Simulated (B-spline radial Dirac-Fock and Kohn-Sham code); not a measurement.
## Conversion-electron coefficients: Lr, 157 keV

Z = 103 (lawrencium), transition energy 157 keV. Level of theory: a Dirac-Hartree-Slater potential of the neutral atom with a Latter tail (no hole, which puts coefficients of high multipoles low close above an edge), finite nucleus with surface currents; a B-spline atomic structure program. Subshells that would emit electrons below 1 keV are left out.

```csv
subshell,electron energy (keV),E3,E4,E5,M2,M3
K,3.19,0.0251,0.00275,0.000191,36.6,24.6
L1,126.85,2.77,22.9,156,17.8,91.1
L2,127.71,35.1,328,2490,2.51,16.0
L3,134.61,11.8,101,732,3.27,104
M1,149.09,1.01,9.48,74.5,4.90,29.7
M2,149.51,11.0,116,998,0.771,5.53
M3,151.15,3.72,33.5,255,1.01,35.1
M4,151.81,0.158,11.2,294,0.0205,0.668
M5,152.12,0.218,8.38,168,0.000780,0.372
total,,72.2,704,5930,69.4,336
```

Problem. For a pure E3 transition, what fraction of decays emits a photon?

Solution. 1/(1 + α) = 0.0137 with the total α = 72.2; the total includes the outer subshells that are not listed.

Values without a named source are computed, but for edge energies of neutral atoms, which are taken from tables.
